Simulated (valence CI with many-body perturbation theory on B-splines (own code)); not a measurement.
# Sg²⁴⁺: electric-dipole lines

Computed by valence CI with perturbative core correlation (CI+MBPT): four valence electrons over a frozen Dirac-Fock core [Xe] 4f14 5d10, radial functions for each j: 7 s, 7 p, 7 d, 7 f, 4 g, 2 h, with the one-electron correlation potential Σ1 (screened to all orders), the two-electron term Σ2, the three-electron term Σ3, Breit, model QED; selected single and double excitations, second order for the rest, scaled by the run's own slope (own B-spline code, finite nucleus).

No measured levels were compared; by estimate terms of the open shell hold to a few per cent of their energy, and close levels can change places; configurations with another count of f electrons can be misplaced by thousands of cm⁻¹. The start configuration was taken from a lighter ion of the sequence.

Lines 51 to 100 of 536 in falling wavelength, among levels below 40.120 eV, chosen from the strongest by gf and those to the six lowest levels. Wavelengths and rates use the calculated energies, so an error of 2000 cm⁻¹ moves a line at 155.2 nm by 3.1 % and its rate by three times that or more. Electric multipoles are in the length gauge, E1 and E2 with the static RPA response of the core. Weak lines are less certain than strong ones. Lines between different terms over intervals too small for the method are left out, as are lines whose strength nearly cancels. Where a level lies close to another of its J and parity, the split of strength between their lines is uncertain. The highest levels of a list are the least certain.

Levels are named by their leading jj configuration (3d3/2^4 stands for four electrons in 3d with j = 3/2), which in mixed levels can hold well under half, so a name can repeat and another be missing. Letters in brackets count levels of one name in rising energy.

```
λ vac (nm)                       Upper                       Lower   A (s⁻¹)  S (a.u.) with core polarisation  S without
     155.2     (5f5/2^3 5f7/2) J=3 [b]  (5f5/2^2 5f7/2 6s) J=3 [b]  6.13e+04                         7.93e-04   1.17e-03
     155.0         (5f5/2^3 5f7/2) J=8      (5f5/2^2 5f7/2 6s) J=8  3.43e+04                         1.07e-03   1.57e-03
     154.6     (5f5/2^3 5f7/2) J=4 [b]  (5f5/2^2 5f7/2 6s) J=5 [d]  6.67e+04                         1.10e-03   1.60e-03
     153.9     (5f5/2^3 5f7/2) J=5 [b]  (5f5/2^2 5f7/2 6s) J=6 [c]  1.37e+05                         2.71e-03   3.97e-03
     153.1     (5f5/2^3 5f7/2) J=5 [b]  (5f5/2^2 5f7/2 6s) J=5 [c]  2.64e+04                         5.14e-04   7.50e-04
     152.3     (5f5/2 5f7/2^3) J=6 [a]            (5f7/2^3 6s) J=6  3.34e+04                         7.57e-04   1.12e-03
     151.7     (5f5/2 5f7/2^3) J=3 [d]  (5f5/2 5f7/2^2 6s) J=2 [e]  5.16e+04                         6.23e-04   9.18e-04
     151.3   (5f5/2^2 5f7/2^2) J=7 [b]  (5f5/2 5f7/2^2 6s) J=7 [c]  2.16e+04                         5.56e-04   8.11e-04
     150.5     (5f5/2 5f7/2^3) J=5 [a]  (5f5/2 5f7/2^2 6s) J=5 [e]  3.46e+04                         6.40e-04   9.39e-04
     150.4   (5f5/2^2 5f7/2^2) J=3 [f]  (5f5/2 5f7/2^2 6s) J=4 [f]  1.58e+05                         1.86e-03   2.74e-03
     149.1   (5f5/2^2 5f7/2^2) J=8 [c]            (5f7/2^3 6s) J=8  8.14e+04                         2.26e-03   3.31e-03
     148.1  (5f5/2 5f7/2^2 6s) J=7 [c]          (5f7/2^2 6s^2) J=6  6.22e+04                         1.50e-03   2.21e-03
     148.0     (5f5/2 5f7/2^3) J=2 [c]  (5f5/2 5f7/2^2 6s) J=2 [e]  7.43e+04                         5.95e-04   8.53e-04
     145.6   (5f5/2^2 5f7/2^2) J=6 [c]  (5f5/2 5f7/2^2 6s) J=7 [c]  2.87e+04                         5.68e-04   8.43e-04
     144.4  (5f5/2^2 5f7/2 6s) J=2 [c]      (5f5/2 5f7/2 6s^2) J=3  6.91e+04                         5.13e-04   7.57e-04
     143.8   (5f5/2^2 5f7/2^2) J=7 [c]            (5f7/2^3 6s) J=8  2.34e+04                         5.15e-04   7.66e-04
     143.7  (5f5/2 5f7/2^2 6s) J=2 [a]      (5f5/2 5f7/2 6s^2) J=1  1.70e+05                         1.25e-03   1.84e-03
     143.6            (5f5/2^3 6s) J=3          (5f5/2^2 6s^2) J=2  2.93e+04                         3.00e-04   4.41e-04
     140.7     (5f5/2^3 5f7/2) J=4 [c]  (5f5/2^2 5f7/2 6s) J=4 [d]  1.55e+05                         1.92e-03   2.80e-03
     140.7     (5f5/2 5f7/2^3) J=2 [b]        (5f7/2^3 6s) J=3 [a]  6.84e+04                         4.70e-04   6.94e-04
     139.7  (5f5/2^2 5f7/2 6s) J=1 [b]          (5f5/2^2 6s^2) J=0  2.88e+04                         1.16e-04   1.67e-04
     139.4               (5f5/2^4) J=2        (5f5/2^3 6s) J=2 [a]  1.90e+05                         1.27e-03   1.86e-03
     139.2     (5f5/2 5f7/2^3) J=6 [c]        (5f7/2^3 6s) J=5 [b]  1.16e+05                         2.00e-03   2.93e-03
     137.8     (5f5/2 5f7/2^3) J=8 [a]  (5f5/2 5f7/2^2 6s) J=8 [b]  2.97e+04                         6.53e-04   9.65e-04
     136.8   (5f5/2^2 5f7/2^2) J=6 [b]  (5f5/2 5f7/2^2 6s) J=5 [b]  8.01e+04                         1.32e-03   1.94e-03
     136.3     (5f5/2^3 5f7/2) J=4 [b]  (5f5/2^2 5f7/2 6s) J=5 [c]  1.37e+05                         1.54e-03   2.24e-03
     136.0     (5f5/2 5f7/2^3) J=4 [b]  (5f5/2 5f7/2^2 6s) J=3 [e]  4.46e+04                         4.99e-04   7.35e-04
     135.9   (5f5/2^2 5f7/2^2) J=5 [b]  (5f5/2 5f7/2^2 6s) J=5 [a]  4.97e+04                         6.78e-04   9.95e-04
     134.5     (5f5/2 5f7/2^3) J=4 [a]  (5f5/2 5f7/2^2 6s) J=4 [e]  5.34e+04                         5.77e-04   8.42e-04
     133.4   (5f5/2^2 5f7/2^2) J=2 [h]  (5f5/2 5f7/2^2 6s) J=3 [f]  8.74e+04                         5.12e-04   7.55e-04
     133.1  (5f5/2 5f7/2^2 6s) J=6 [d]          (5f7/2^2 6s^2) J=6  1.06e+05                         1.61e-03   2.34e-03
     132.5   (5f5/2^2 5f7/2^2) J=6 [c]  (5f5/2 5f7/2^2 6s) J=6 [c]  2.95e+04                         4.40e-04   6.40e-04
     131.0   (5f5/2^2 5f7/2^2) J=4 [c]  (5f5/2 5f7/2^2 6s) J=5 [c]  4.44e+04                         4.43e-04   6.49e-04
     131.0               (5f5/2^4) J=2            (5f5/2^3 6s) J=1  2.03e+05                         1.13e-03   1.65e-03
     130.8     (5f5/2 5f7/2^3) J=4 [b]  (5f5/2 5f7/2^2 6s) J=5 [e]  4.93e+04                         4.90e-04   7.13e-04
     130.6   (5f5/2^2 5f7/2^2) J=5 [a]  (5f5/2^2 5f7/2 6s) J=4 [d]  5.21e+04                         6.30e-04   9.22e-04
     130.4   (5f5/2^2 5f7/2^2) J=5 [f]        (5f7/2^3 6s) J=5 [a]  6.09e+04                         7.33e-04   1.08e-03
     130.3     (5f5/2^3 5f7/2) J=4 [c]  (5f5/2^2 5f7/2 6s) J=5 [d]  5.98e+04                         5.88e-04   8.66e-04
     128.7   (5f5/2^2 5f7/2^2) J=8 [c]  (5f5/2 5f7/2^2 6s) J=8 [b]  1.41e+05                         2.52e-03   3.66e-03
     128.6     (5f5/2 5f7/2^3) J=7 [a]  (5f5/2 5f7/2^2 6s) J=7 [c]  2.69e+04                         4.24e-04   6.25e-04
     128.1   (5f5/2^2 5f7/2^2) J=5 [d]  (5f5/2 5f7/2^2 6s) J=4 [d]  5.43e+04                         6.20e-04   9.12e-04
     127.7     (5f5/2^3 5f7/2) J=4 [b]  (5f5/2^2 5f7/2 6s) J=3 [c]  1.56e+05                         1.44e-03   2.09e-03
     127.6     (5f5/2^3 5f7/2) J=3 [b]  (5f5/2^2 5f7/2 6s) J=3 [a]  6.67e+04                         4.79e-04   7.01e-04
     127.5  (5f5/2^2 5f7/2 6s) J=5 [c]      (5f5/2 5f7/2 6s^2) J=5  8.19e+04                         9.20e-04   1.37e-03
     127.4   (5f5/2^2 5f7/2^2) J=5 [b]  (5f5/2^2 5f7/2 6s) J=4 [d]  4.35e+04                         4.88e-04   7.12e-04
     127.1   (5f5/2^2 5f7/2^2) J=5 [e]  (5f5/2 5f7/2^2 6s) J=4 [d]  1.75e+05                         1.95e-03   2.86e-03
     126.9  (5f5/2^2 5f7/2 6s) J=6 [c]      (5f5/2 5f7/2 6s^2) J=5  9.01e+04                         1.18e-03   1.75e-03
     126.3   (5f5/2^2 5f7/2^2) J=6 [b]  (5f5/2 5f7/2^2 6s) J=6 [b]  8.14e+04                         1.05e-03   1.53e-03
     126.3     (5f5/2 5f7/2^3) J=7 [b]            (5f7/2^3 6s) J=7  6.50e+04                         9.70e-04   1.46e-03
     125.6   (5f5/2^2 5f7/2^2) J=4 [e]  (5f5/2 5f7/2^2 6s) J=4 [d]  5.40e+04                         4.75e-04   7.02e-04
```

Time and hardware: the run behind this took 4.5 min (wall time) on one thread of Intel Xeon at 2.3 GHz. The host was shared, so the time is rough.
